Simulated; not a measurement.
One start relaxed at several levels (unnamed code in def2-TZVP; the program runs unrestricted): MnN, multiplicity 7.

```xyz
2

Mn    -0.0129    -0.0127    -1.0772
N      0.0129     0.0127     1.0772
```
Charge 0, spin multiplicity 7.

Bonds are judged by distance (1.2 times the sum of covalent radii, 1.32 for bridging hydrogen, 1.5 where pieces are held stiffly; atoms across a flat four-ring of two O, N, S or halogen bridges, and doubly bridged s-block atoms, are not joined).

The multiplicity alone is fixed; the levels may sit in different spatial states.

```csv
level,first stationary point,lowering from it (kcal/mol),final structure,point group,Mn–N bonds (Å),lowest mode (cm⁻¹),"rough cost (core-s, shared machine)"
PBE,minimum,0.0,same bonds,C∞v,1.781,723,80
r2SCAN,minimum,0.0,same bonds,C∞v,1.780,713,200
B3LYP (VWN5),minimum,0.0,same bonds,C∞v,1.804,670,100
PBE0,minimum,0.0,same bonds,C∞v,[?],[?],100
```

Question: Estimate the withheld PBE0 entries.

Answer: 
- PBE0, Mn–N bonds (Å): 1.797
- PBE0, lowest mode (cm⁻¹): 671

PBE: At this level the state lies 33.0 kcal/mol above the end found at multiplicity 5, a state with doubts of its own.
PBE: At the end point <S²> = 12.05.
r2SCAN: At this level the state lies 24.4 kcal/mol above the end found at multiplicity 5, a state with doubts of its own.
r2SCAN: <S²> is 12.15 against 12.00 for a pure state.
B3LYP (VWN5): At this level the state lies 23.3 kcal/mol above the end found at multiplicity 5, a state with doubts of its own.
B3LYP (VWN5): <S²> is 12.14 against 12.00 for a pure state.
PBE0: At this level the state lies 21.8 kcal/mol above the end found at multiplicity 5, a state with doubts of its own.
PBE0: <S²> is 12.22 against 12.00 for a pure state.
